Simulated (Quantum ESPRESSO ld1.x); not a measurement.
The californium ion Cf+, configuration [Rn] 5f6.5 7s1 7p3.5 (fractional occupations, a model configuration). All-electron calculation, Dirac Kohn-Sham, revPBE, spin-unpolarised, spherical densities, point nucleus; open shells fill j = l - 1/2 first. Program: ld1.x of Quantum ESPRESSO 7.5.

Radial electron density D(r) = 4 pi r^2 rho(r):

r (bohr),D(r) (e/bohr)
0.00157,55.89
0.001842,66.20
0.002161,77.69
0.002537,90.19
0.002977,103.4
0.003493,116.8
0.004099,129.7
0.00481,141.2
0.005645,150.4
0.006625,156.3
0.007774,158.3
0.009123,156.2
0.01071,150.8
0.01256,144.0
0.01474,138.5
0.0173,137.4
0.0203,143.2
0.02383,156.0
0.02796,172.7
0.03281,187.2
0.0385,192.8
0.04519,186.2
0.05303,171.3
0.06223,158.6
0.07302,158.7
0.08569,172.8
0.1006,188.0
0.118,186.1
0.1385,162.2
0.1625,132.9
0.1907,121.4
0.2238,131.5
0.2626,141.0
0.3082,127.7
0.3617,95.01
0.4244,64.92
0.4981,51.26
0.5845,48.15
0.6859,43.81
0.805,35.13
0.9446,26.12
1.109,19.47
1.301,14.36
1.527,9.641
1.791,5.647
2.102,3.179
2.467,2.213
2.895,1.984
3.397,1.745
3.987,1.262
4.679,0.7051
5.491,0.3034
6.443,0.1018
7.561,0.02585
8.873,0.004649
10.41,0.0005575

D(r) has 4 maxima, at r = 0.00777, 0.0382, 0.108, 0.263 bohr, and minima at 0.0165, 0.0674, 0.189 bohr, inside which lie 2.11, 10.81, 30.23 electrons.

Timing: the calculation behind this took 1.6 s of wall time on one thread (processor not recorded).
